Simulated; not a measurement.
Reactions of C₃H₉NSi (`CC1N[SiH]1C`).

Gas-phase electronic energies from the program, PBE0-D4/def2-TZVP geometries. CCSD(T)/CBS is the MP2 limit (def2-TZVPP, def2-QZVPP) plus CCSD(T) − MP2 in def2-TZVPP, frozen cores. DFT in def2-TZVPP. B3LYP here is the variant with VWN-RPA as its local correlation; programs differ in this. For Ge, Se outer-core shells are correlated without core-valence functions, which leaves a few kJ/mol of doubt a bond. Scalar relativity is left out up to krypton. Each species was taken in one conformer, which may not be the lowest.

| reaction | PBE0-D4 (kcal/mol) | r2SCAN-D4 (kcal/mol) | B3LYP-D4 (kcal/mol) | PBE-D4 (kcal/mol) |
| --- | --- | --- | --- | --- |
| `C[C@H]1N[Si@H]1C` + `[NH2][Zn][SH]` → `C[S][Zn][NH2]` + `C[SiH]1CN1` | 9.1 | 9.0 | 8.8 | 8.6 |
| `C[C@H]1N[Si@H]1C` + `OC(F)[SeH]` → `C[Se]C(O)F` + `CC1N[SiH2]1` | 14.3 | 14.8 | 13.6 | 14.0 |
| `C[C@H]1N[Si@H]1C` → `C=NC[SiH2]C` | 6.6 | 5.9 | 1.7 | 5.4 |
| `C[C@H]1N[Si@H]1C` + `[OH][Ge]([OH])([F])[Cl]` → `C[C@@H]1N[Si@@H]1F` + `[CH3][Ge]([OH])([OH])[Cl]` | -17.5 | -17.7 | -18.7 | -17.1 |
| `C[C@H]1N[Si@H]1C` + `C[SiH](N)N` → `CN[SiH](C)N` + `C[SiH]1CN1` | 11.9 | 12.4 | 11.4 | 11.8 |
| `C[C@H]1N[Si@H]1C` + `O[SiH2]CS` → `CO[SiH2]CS` + `CC1N[SiH2]1` | 25.5 | 25.8 | 23.7 | 25.2 |
| `C[C@H]1N[Si@H]1C` + `[CH2]1[AlH][SiH2]1` → `CC1N[SiH2]1` + `C[SiH]1[CH2][AlH]1` | 2.4 | 2.4 | 2.5 | 2.2 |

Question: Give the CCSD(T)/CBS values in the same order. (An estimate is asked.)

Answer: The calculation gave: 9.4, 13.3, 4.5, -19.5, 12.7, 25.8, 2.3 kcal/mol.

Largest T1 diagnostic: 0.015, for `[NH2][Zn][SH]`.

Wall-clock times of runs on species here (6 to 15 atoms): PBE-D4/def2-TZVPP single point (17 runs), 1.2 to 9 s each on 2 to 4 threads; CCSD(T)/def2-TZVPP single point (15 runs), 6.5 s to 14 min each on 2 to 4 threads, plus one NVIDIA H100 GPU for one of the runs. They ran on various AMD EPYC and Arm Neoverse processors (where recorded). Some hosts and some GPUs were shared, and the program was a development build.
